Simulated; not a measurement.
Input (RI-MP2/cc-pVQZ):
A basis named .json is the Basis Set Exchange file of that set.

Input:
```yaml
crystal:
  periodic: [false, false, false]
  atoms:
    - {symbol: Se, position_ang: [-1.69381199, 0.00471556, 0.09582706]}
    - {symbol: C, position_ang: [0.09056619, 0.03122959, -0.03337844]}
    - {symbol: Se, position_ang: [1.73187779, -0.04283810, -0.06386097]}
    - {symbol: H, position_ang: [-1.83763439, 1.10878856, -0.88657641]}
basis:
  gaussian:
    orbitals: cc-pVQZ
    fitting: {mean_field: def2-universal-jkfit, correlation: cc-pVQZ-RIFIT.json}
total_charge: 1
magnetization: {spin_polarized: false}
correlation: {method: mp2, electrons: outside_noble_gas}
```

End of the output:

```
integrals: 0.27 GiB planned
625 factors; integrals over basis functions are off by at most 5.4e0 eV
mean field: 0.86 GiB planned
mean field evaluation 1: about -131644.7804 eV, gradient 2.1e1 eV
mean field evaluation 2: about -131645.3367 eV, gradient 1.8e1 eV
mean field evaluation 4: about -131646.2004 eV, gradient 1.5e0 eV
mean field evaluation 8: about -131646.2112 eV, gradient 9.1e-7 eV
mean field evaluation 16: about -131646.1806 eV, gradient 1.4e0 eV
mean field -131646.21116556 eV, -4837.9090273276 hartree, gradient 9.1e-7 eV, S^2 0.000000; 2 other end points of the search recorded, 0 dependent functions left out; unrestricted orbitals would lower it
29 core orbitals not correlated
639 factors; their error is unknown
reference -131646.21116556 eV, -4837.9090273276 hartree; 8, 8 occupied and 184, 184 virtual orbitals, 639 factors
second order -13.27918372 eV of doubles, -0.00000000 eV of singles
Total energy: -131659.49034928 eV, -4838.3970283281 hartree
```
